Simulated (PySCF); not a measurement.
## `CN[SiH2]/N=C/C(F)(F)C(F)(F)F`: 4 charge schemes on one density

C4H7F5N2Si.
SMILES with atom numbers: `[CH3:1][NH:2][SiH2:3]/[N:4]=[CH:5]/[C:6]([F:7])([F:8])[C:9]([F:10])([F:11])[F:12]` (hydrogens: H13, H14, H15 on C1; H16 on N2; H17, H18 on Si3; H19 on C5)

Structure used (GFN2-xTB), in Å, numbered top down from 1:
```xyz
19
C4H7F5N2Si angstrom
C     -3.2394    1.4459    0.5549
N     -1.9143    0.9314    0.3111
Si    -1.5200   -0.7279    0.3017
N      0.1433   -0.6360   -0.2071
C      1.1363   -1.2913    0.1267
C      2.4692   -1.0489   -0.5694
F      2.4431   -1.4681   -1.8573
F      3.4611   -1.7457    0.0339
C      2.8602    0.4507   -0.5523
F      2.8449    0.9167    0.7007
F      2.0191    1.1913   -1.2661
F      4.0842    0.6515   -1.0361
H     -3.7504    0.7895    1.2551
H     -3.1837    2.4446    0.9906
H     -3.8388    1.4994   -0.3599
H     -1.3573    1.5515   -0.2592
H     -1.7397   -1.2750    1.6427
H     -2.1234   -1.6015   -0.7136
H      1.1958   -2.0689    0.8959
```

Density: PBE0/pcSseg-1 (PySCF); schemes: Mulliken, IAO, Hirshfeld and ESP-fitted. The structure is a single GFN2-xTB conformer in the gas phase; no vibrational or solvent corrections.

Question: Tabulate the Mulliken, IAO, Hirshfeld and ESP-fitted charges.

Answer: In e:

| atom | environment | Mulliken | IAO | Hirshfeld | ESP-fitted |
| --- | --- | --- | --- | --- | --- |
| C1 | N-methyl carbon | -0.086 | -0.298 | -0.066 | -0.192 |
| N2 | silicon-bound nitrogen | -0.673 | -0.682 | -0.244 | -0.601 |
| Si3 | SiH2 silicon | +0.832 | +1.025 | +0.402 | +0.718 |
| N4 | C=N nitrogen | -0.515 | -0.489 | -0.208 | -0.630 |
| C5 | C=N carbon | +0.111 | +0.025 | +0.038 | +0.404 |
| C6 | CF2 carbon | +0.452 | +0.511 | +0.156 | +0.144 |
| F7 | fluorine of a CF2 group | -0.275 | -0.275 | -0.091 | -0.127 |
| F8 | fluorine of a CF2 group | -0.285 | -0.283 | -0.091 | -0.165 |
| C9 | CF3 carbon | +0.806 | +0.788 | +0.240 | +0.457 |
| F10 | fluorine of a CF3 group | -0.263 | -0.275 | -0.090 | -0.167 |
| F11 | fluorine of a CF3 group | -0.245 | -0.259 | -0.081 | -0.154 |
| F12 | fluorine of a CF3 group | -0.253 | -0.263 | -0.088 | -0.137 |
| H13 | methyl hydrogen | +0.107 | +0.141 | +0.046 | +0.117 |
| H14 | methyl hydrogen | +0.118 | +0.146 | +0.046 | +0.102 |
| H15 | methyl hydrogen | +0.107 | +0.126 | +0.036 | +0.090 |
| H16 | N–H hydrogen | +0.204 | +0.269 | +0.117 | +0.358 |
| H17 | Si–H hydrogen | -0.128 | -0.163 | -0.085 | -0.134 |
| H18 | Si–H hydrogen | -0.118 | -0.165 | -0.087 | -0.116 |
| H19 | hydrogen on a C=N carbon | +0.103 | +0.122 | +0.050 | +0.034 |

Mean size of the charges over all atoms: IAO 0.332 e, Mulliken 0.299 e, ESP-fitted 0.255 e, Hirshfeld 0.119 e. Each set sums to the total charge, 0, to within 0.001 e. The Hirshfeld scheme weights the molecular density at each point by an atom's share of the summed free-atom densities.

Lowest charge. The schemes don't all agree: Mulliken N2 (-0.673); IAO N2 (-0.682); Hirshfeld N2 (-0.244); ESP-fitted N4 (-0.630).

Highest charge. All schemes agree: Mulliken Si3 (+0.832); IAO Si3 (+1.025); Hirshfeld Si3 (+0.402); ESP-fitted Si3 (+0.718).

Question: Sum the charges by element, for elements with more than one atom.

Answer: 
| element | atoms | Mulliken | IAO | Hirshfeld | ESP-fitted |
| --- | --- | --- | --- | --- | --- |
| C | 4 | +1.282 | +1.027 | +0.368 | +0.812 |
| N | 2 | -1.188 | -1.171 | -0.453 | -1.231 |
| F | 5 | -1.321 | -1.356 | -0.441 | -0.751 |
| H | 7 | +0.394 | +0.475 | +0.124 | +0.451 |

Question: How closely do the schemes follow one another over all atoms?

Answer: Correlation coefficient and root-mean-square difference: IAO with Hirshfeld 0.99, 0.269 e; Mulliken with IAO 0.99, 0.074 e; Mulliken with Hirshfeld 0.98, 0.236 e; Hirshfeld with ESP-fitted 0.94, 0.191 e; Mulliken with ESP-fitted 0.92, 0.152 e; IAO with ESP-fitted 0.91, 0.180 e.

Question: How many electrons does the ESP-fitted scheme count on N4?

Answer: Z − q = 7 − (-0.630) = 7.630.

The PBE0/pcSseg-1 NMR shielding run behind this (19 atoms in its input) took 47 s of wall time on one thread (processor not recorded).
